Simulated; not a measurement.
Values are calculated unless marked as measured or tabulated.
Question: Numerical settings for neutral mendelevium, [Rn] 5f13 7s2. Level of theory: Dirac Kohn-Sham, PBE, spin-unpolarised, spherical densities, finite nucleus; open shells are shared between the two j in proportion to 2j + 1; Fermi nuclear charge, rms radius 5.89 fm (estimated from 0.836 A^(1/3) + 0.57 fm) (a radial shooting solver on a logarithmic mesh with Libxc functionals). The defaults (mesh step 0.008 in ln r, mesh end at 40 bohr or more with all orbitals vanishing there, Anderson mixing 0.5 over 9 steps, residual threshold near 1e-9 with the energy settled to 1e-9 hartree or 1e-11 of itself, here a cap of 63 iterations) give E = -35811.143 hartree and 7s1/2 at -4.095 eV in 16 iterations. Times are rough (one thread of a shared host). One setting is changed at a time: mesh step in ln r 0.12; mesh step in ln r 0.08; mesh step in ln r 0.03; mesh end (bohr) 3; mesh end (bohr) 5; residual threshold 1e-05; residual threshold 0.01; mixing 1.5; linear mixing, mixing 0.05; linear mixing, mixing 0.8; mixing history 20; iteration cap 3. Which runs fail to converge, and which converge to a wrong energy?

Answer: Not converged within the cap: mesh step in ln r 0.12; mesh step in ln r 0.08; linear mixing, mixing 0.05; linear mixing, mixing 0.8; iteration cap 3. Settled on a wrong energy, with an occupied level pushed above zero by the early mesh end: mesh end (bohr) 3 (+3.22 hartree); mesh end (bohr) 5 (+0.232 hartree). Apart from these: no run marked as converged misses the energy by more than 1 mhartree.

Cost: 13 timed runs behind this (7 unconverged or failed) lasted 0.02 to 5.7 s of wall time each (median 0.29 s), on one thread of Intel Xeon Platinum 8488C. The machines were shared with other jobs, which can slow a run.
